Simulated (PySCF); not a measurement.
HCl$_{2}$Si, charge +1, singlet, at a GFN2-xTB geometry (a state made from the parent by changing its charge), with bond 4-2 at 2.0 times its length. Base run: B3LYP/STO-3G run with PySCF.

The PySCF input:
```python
from pyscf import gto, scf, dft

mol = gto.Mole()
mol.atom = '''
    Cl   -1.70944889   -0.32375147    0.00340062
    Si   -0.00677117    0.59276656    0.00857423
    Cl    1.71640620   -0.28443079   -0.00953919
    H    -0.04018443    3.48796662   -0.03994113
'''
mol.basis = 'sto-3g'
mol.charge = 1
mol.verbose = 4
mol.build()

mf = dft.RKS(mol)
mf.xc = 'b3lyp'
mf.kernel()
```

Variants of this job, named by their change:

| change | ΔE vs base (mEh) | SCF cycles | outcome |
|---|---|---|---|
| base | 0.000 | 18 | converged |
| conv_tol = 1e-11 | 0.000 | 19 | converged |
| conv_tol_grad = 1e-7 | 0.000 | 19 | converged |
| init_guess = 1e | 0.000 | 18 | converged |
| damp = 0.5; diis_start_cycle = 5 | 0.000 | 21 | converged |
| diis_space = 4 | 0.000 | 16 | converged |
| solver = newton; init_guess = 1e | 528.5 | - | another SCF solution |
| DIIS = EDIIS | - | 50 | not converged |
| level_shift = 0.3 (with mf.max_cycle = 100) | - | 15 | not converged |
| init_guess = mod_huckel | 0.000 | 14 | converged |
| DIIS = ADIIS | - | 25 | not converged |
| diis_space = 2 | - | 50 | not converged |
| init_guess = vsap | 0.000 | 17 | converged |

A guess, shift, damping, solver or small numerical setting can't move a converged solution much, so rows marked as another SCF solution ended in a different state.
